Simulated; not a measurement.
Values are calculated unless marked as measured or tabulated.
Ds80+, configuration [Ar] 3d10 4s2. Level of theory: Dirac Kohn-Sham, PBEsol, spin-unpolarised, spherical densities, finite nucleus; Fermi nuclear charge, rms radius 6.05 fm (estimated from 0.836 A^(1/3) + 0.57 fm) (a radial shooting solver on a logarithmic mesh with Libxc functionals). Some entries of the table are withheld. Estimate them.

orbital  occ.  eigenvalue (hartree)  <r^2> (bohr^2)  r(max) (bohr)
1s1/2       2             -6914.865       0.0001504       0.005546
2s1/2       2             -1564.178        0.002132        0.03585
2p1/2       2                   (1)             (2)        0.02364
2p3/2       4                   (3)             (4)        0.03525
3s1/2       2             -563.8674         0.01362         0.1021
3p1/2       2             -548.1096         0.01187        0.09285
3p3/2       4             -457.3343         0.01724         0.1146
3d3/2       4             -433.5981         0.01253            (5)
3d5/2       6             -417.3228         0.01387            (6)
4s1/2       2             -280.2282         0.05246         0.2149

Answer. 
(1) 2p1/2 eigenvalue (hartree): -1530.521
(2) 2p1/2 <r^2> (bohr^2): 0.001381
(3) 2p3/2 eigenvalue (hartree): -1169.111
(4) 2p3/2 <r^2> (bohr^2): 0.002516
(5) 3d3/2 r(max) (bohr): 0.08641
(6) 3d5/2 r(max) (bohr): 0.09176

The run behind this needed 0.1 s on one thread (processor not recorded).
